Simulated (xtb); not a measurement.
GeFCl₂Br, SMILES [Ge]([Cl])([F])([Br])[Cl]. All values are semi-empirical tight-binding results from xtb (GFN2-xTB unless named), good for trends rather than for accurate numbers. Geometry: GFN2-xTB.

Optimised geometry:

Bond lengths (Å): F1–Ge2 1.773, Ge2–Cl3 2.102, Ge2–Cl4 2.102, Ge2–Br5 2.290. Angles (°): F1–Ge2–Cl3 106.0, F1–Ge2–Cl4 106.0, F1–Ge2–Br5 103.5, Cl3–Ge2–Cl4 115.2, Cl3–Ge2–Br5 112.5, Cl4–Ge2–Br5 112.5.
Charge 0, spin multiplicity 1.

For metal compounds this method's bond lengths and energies can be far off.

```
Item                                            Value
-------------------------------------  --------------
point group as xtb finds it                        Cs
orbital gap                                   4.53 eV
zero-point energy                        2.9 kcal/mol
G − E(el) at 298.15 K (modified RRHO)  -19.1 kcal/mol
```

Computed atomic charges and the Wiberg bond orders between heavy atoms:
charges (e) F1 -0.26, Ge2 0.41, Cl3 -0.05, Cl4 -0.05, Br5 -0.03. Bond orders F1–Ge2 1.02, Ge2–Cl3 1.13, Ge2–Cl4 1.13, Ge2–Br5 1.05.
